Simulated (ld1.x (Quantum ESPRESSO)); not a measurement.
# Varying the TM potential for Ra

Base potential:

* Element: Ra (Z = 88)
* Generator: ld1.x (Quantum ESPRESSO) 7.5
* Type: norm-conserving Troullier–Martins (Kleinman–Bylander form)
* Functional: PBE
* Relativity: scalar-relativistic
* Frozen core: [Xe] 4f14 5d10
* Valence charge: 10
* Reference configuration: 6s2 6p6 6d1 7s1 7p0
* Partial waves: 6s (bound): rc 1.80 bohr; 6p (bound): rc 2.00 bohr; 6d (bound): rc 3.40 bohr
* Local potential: all-electron potential smoothed inside 2.15 bohr (lloc = -1)
* Core correction: none

Occupied shells without a wave of their own: 7s. They enter only through the test configuration that unscreens the potential.

All-electron outer shells of the reference configuration (PBE, scalar-relativistic, ld1.x):

```json
{"shell": "5p", "level (eV)": "-159.17", "outermost node (bohr)": "0.43", "outermost maximum (bohr)": "0.77"}
{"shell": "5d", "level (eV)": "-68.75", "outermost node (bohr)": "0.46", "outermost maximum (bohr)": "0.88"}
{"shell": "6s", "level (eV)": "-34.49", "outermost node (bohr)": "0.86", "outermost maximum (bohr)": "1.53"}
{"shell": "6p", "level (eV)": "-16.17", "outermost node (bohr)": "0.98", "outermost maximum (bohr)": "1.84"}
{"shell": "7s", "level (eV)": "-3.12", "outermost node (bohr)": "2.00", "outermost maximum (bohr)": "4.10"}
{"shell": "6d", "level (eV)": "-1.13", "outermost node (bohr)": "1.22", "outermost maximum (bohr)": "3.07"}
{"shell": "7p", "level (eV)": "-0.98", "outermost node (bohr)": "2.58", "outermost maximum (bohr)": "5.96"}
```

Cutoffs, loose and tight: the cutoffs (Ry, on a coarse ladder) from which the occupation-weighted sum of valence levels, in a spherical-Bessel basis at the reference potential, stays within 10 and 1 mRy of its value at 400 Ry. They do not see the model core or the augmentation charge, which bear on the density cutoff. Test errors are all-electron minus pseudo excitation energies from the reference, over the configurations 6s2 6p6 6d0 7s2 7p0; 6s2 6p6 6d0 7s1 7p0; 6s2 6p6 6d0 7s0 7p0; 6s2 6p6 6d1 7s0 7p0; 6s2 6p5 6d0 7s2 7p0; 6s2 6p6 6d0 7s0 7p2; 6s2 6p6 6d0 7s0 7p1. A dash means not determined; rows that change the core or the reference have their own tests. The largest error is taken over the tests solved by every variant that gives reliable tests at all: 6s2 6p5 6d0 7s2 7p0; 6s2 6p6 6d0 7s0 7p0; 6s2 6p6 6d0 7s1 7p0; 6s2 6p6 6d0 7s2 7p0; 6s2 6p6 6d1 7s0 7p0.

```tsv
change	outcome	cutoff, loose	cutoff, tight	bound ghosts	largest test error (meV)
base	generated	40 Ry	70 Ry	none	+229
wave 6d (bound): rc 3.40 bohr becomes 6d (bound): rc 2.24 bohr	generated	40 Ry	70 Ry	none	+230
wave 6d (bound): rc 3.40 bohr becomes 6d (bound): rc 2.72 bohr	generated	40 Ry	70 Ry	none	+231
wave 6d (bound): rc 3.40 bohr becomes 6d (bound): rc 3.32 bohr	generated	40 Ry	70 Ry	none	+230
wave 6d (bound): rc 3.40 bohr becomes 6d (bound): rc 3.54 bohr	generated	40 Ry	70 Ry	none	+228
wave 6d (bound): rc 3.40 bohr becomes 6d (bound): rc 4.04 bohr	generated	40 Ry	70 Ry	none	+228
wave 6d (bound): rc 3.40 bohr becomes 6d (bound): rc 4.54 bohr	generated	40 Ry	70 Ry	none	+235
wave 6d (bound): rc 3.40 bohr becomes 6d (bound): rc 4.90 bohr	generated	40 Ry	70 Ry	none	+245
```

Reading the sweep of the d radius (base included, trends over the rows without a ghost): The loose cutoff stays near 40 Ry.

Time and hardware: 8 timed runs behind this took 3.8 to 4.2 s of wall time each (median 4 s), on one thread (processor not recorded).
